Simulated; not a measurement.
Reactions of `F[SiH](F)N[SiH](Cl)Cl`.

Computed with an electronic-structure code on PBE0-D4/def2-TZVP structures; ΔE is electronic, products minus reactants. CCSD(T)/CBS adds triple-zeta CCSD(T) − MP2 to the extrapolated MP2 energy (def2 sets, frozen cores). This one scheme is used for every species, atoms too. Open shells (•) are unrestricted, without spin–orbit coupling. Spin–orbit coupling would lower the free atoms: a little for Cl, F, Si. Bonds to Ge are less sure, by a few kJ/mol each and by 10 to 20 or more in all where they break to atoms, as the def2 sets lack core-valence functions. Scalar relativity is left out up to krypton. Each species was taken in one conformer, which may not be the lowest.

(1) Order these by ΔE at CCSD(T)/CBS, lowest first. (An estimate is asked.)
A. `F[SiH](F)N[SiH](Cl)Cl` + HCl → `F[SiH](F)Cl` + `N[SiH](Cl)Cl`
B. `F[SiH](F)N[SiH](Cl)Cl` + `C=C[SiH2][S][GeH3]` → `C=C[SiH2]S[SiH](Cl)Cl` + `F[SiH](F)[NH][GeH3]`
C. `F[SiH](F)N[SiH](Cl)Cl` → 2 Cl• + 2 F• + 3 H• + N• + 2 Si•
D. `F[SiH](F)N[SiH](Cl)Cl` + `[NH2][GeH2][Cl]` → `[Cl][GeH2][NH][SiH](Cl)Cl` + `N[SiH](F)F`
E. `F[SiH](F)N[SiH](Cl)Cl` → `Cl[Si]Cl` + `N[SiH](F)F`
F. `F[SiH](F)N[SiH](Cl)Cl` + H₂ → `F[SiH2]F` + `N[SiH](Cl)Cl`
G. `F[SiH](F)N[SiH](Cl)Cl` + `O[SiH2]O` → `O[SiH2]O[SiH](F)F` + `N[SiH](Cl)Cl`

Largest T1 diagnostic: 0.013, for `Cl[Si]Cl`.

Answers

(1) G (-58.9 kJ/mol), A (-22.9 kJ/mol), D (-3.7 kJ/mol), B (+41.1 kJ/mol), F (+63.0 kJ/mol), E (+217.9 kJ/mol), C (+3803.5 kJ/mol).

Wall times of runs on species here (2 to 13 atoms): PBE0-D4/def2-TZVP relaxation (15 runs), 0.15 to 96 s each on 2 to 4 threads, plus one NVIDIA H100 GPU for 4 of the runs; PBE0-D4/def2-TZVP vibrational analysis (10 runs), 0.15 to 90 s each on 2 to 4 threads, plus one NVIDIA H100 GPU for one of the runs. They ran on various AMD EPYC, Arm Neoverse and Intel Xeon processors (where recorded). Some hosts and some GPUs were shared with other jobs. The program was a development build.
